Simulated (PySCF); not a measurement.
Compound: Pd(PH3)2(C3H6), C3H12P2Pd (singlet state).
Cartesian coordinates in Å at the PBE0-D3(BJ)/def2-SVP level; atoms count from 1:
```xyz
18
C3H12P2Pd angstrom
Pd     0.4248    0.2509   -0.3812
P      2.6604    0.6155   -0.8039
H      3.5311    0.7769    0.3130
H      3.1552    1.7498   -1.5140
H      3.4945   -0.3235   -1.4799
P     -0.7039    2.2304   -0.0771
H     -1.3910    2.4693    1.1493
H     -1.8219    2.5285   -0.9099
H     -0.1422    3.5403   -0.1580
C      0.0730   -1.8764   -0.4137
C     -1.1273   -1.2393   -0.0771
C     -1.6974   -1.2455    1.3167
H      0.6669   -2.3760    0.3608
H      0.2469   -2.2270   -1.4359
H     -1.8643   -1.0949   -0.8778
H     -2.2684   -0.3298    1.5356
H     -2.3878   -2.0972    1.4553
H     -0.9051   -1.3350    2.0755
```

Level of theory: PBE0-D3(BJ)/def2-SVP geometry optimisation, gas phase, def2 core potentials past Kr in PySCF 2.14.0.

Masses are those of the commonest isotopes; rigid-rotor values at the optimised geometry. The values belong to one conformer.

(1) What are A, B and C (MHz)?

(2) Classify the top.

(3) What does the inertial defect say?

(4) Give the other two planar moments, Paa and Pbb, and the rms extents of the mass along the axes.

(5) Which lines would a microwave search look for?

(6) Estimate the classical rotational partition function at 10 K, 200 K and 500 K.

## Answers

(1) Ia = 288.08, Ib = 414.75, Ic = 651.62 u·Å²; 505379 MHz·u·Å²/I gives A = 1754, B = 1219, C = 775.6 MHz.

(2) An asymmetric top. Ray's parameter κ = (2B − A − C)/(A − C) = -0.095; −1 is the prolate and +1 the oblate limit.

(3) Not planar: Δ = Ic − Ia − Ib = -51.20 u·Å². For a rigid frame Δ = −2 Σ m c², so Σ m c² = 25.60 u·Å² lies off the ab plane: 12.80 from hydrogen and 12.80 from heavier atoms. The atom farthest from that plane is 1.73 Å away.

(4) Paa = Σ m a² = (Ib + Ic − Ia)/2 = 389.15 and Pbb = Σ m b² = (Ia + Ic − Ib)/2 = 262.48 u·Å². With the mass M = 215.94 u, the rms extents √(P/M) along a, b and c are 1.34, 1.10, 0.34 Å.

(5) The dipole components are |μa| = 1.09 D, |μb| = 1.28 D, |μc| = 0.34 D. Intensities carry the squares of the components, which stand as 0.72 : 1.00 : 0.07 (a : b : c). Some lines, for components of 0.1 D or more:

| type | branch | J(Ka,Kc) | MHz | lower level (cm⁻¹) |
| --- | --- | --- | --- | --- |
| a | Q | 2(1,1) ← 2(1,2) | 1329 | 0.203 |
| c | Q | 2(2,1) ← 2(1,1) | 1607 | 0.247 |
| b | Q | 3(2,1) ← 3(1,2) | 1868 | 0.464 |
| a | Q | 3(1,2) ← 3(1,3) | 2605 | 0.377 |
| c | R | 1(1,0) ← 0(0,0) | 2973 | 0.000 |
| a | R | 2(1,2) ← 1(1,1) | 3545 | 0.084 |
| b | Q | 3(3,1) ← 3(2,2) | 3885 | 0.500 |
| b | R | 2(1,2) ← 1(0,1) | 4081 | 0.067 |
| a | R | 2(1,1) ← 1(1,0) | 4431 | 0.099 |
| b | R | 3(0,3) ← 2(1,2) | 5116 | 0.203 |
| b | R | 2(2,1) ← 1(1,0) | 6039 | 0.099 |
| c | R | 2(2,0) ← 1(1,0) | 6222 | 0.099 |
| a | R | 3(1,2) ← 2(1,1) | 6496 | 0.247 |
| b | R | 3(2,2) ← 2(1,1) | 7590 | 0.247 |
| b | R | 3(2,1) ← 2(1,2) | 9692 | 0.203 |
| c | R | 3(3,0) ← 2(2,0) | 9736 | 0.307 |

(6) Point group C1, symmetry number σ = 1; q = (√π/σ)·√((kT/h)³/(ABC)), k/h = 20836.6 MHz/K: 4140 at 10 K, 370000 at 200 K, 1460000 at 500 K.

PBE0-D3(BJ)/def2-SVP frequencies: not computed here. Constants of a rigid frame at the computed geometry: no zero-point averaging, no centrifugal distortion. A rigid rotor knows nothing of internal rotation, which can split or shift real lines.

The PBE0-D3(BJ)/def2-SVP geometry optimisation behind this (18 atoms in its input) took 2.9 min of wall time on one thread of Arm Neoverse V2, with a peak memory of 0.69 GiB. The host was shared, so the time is rough.
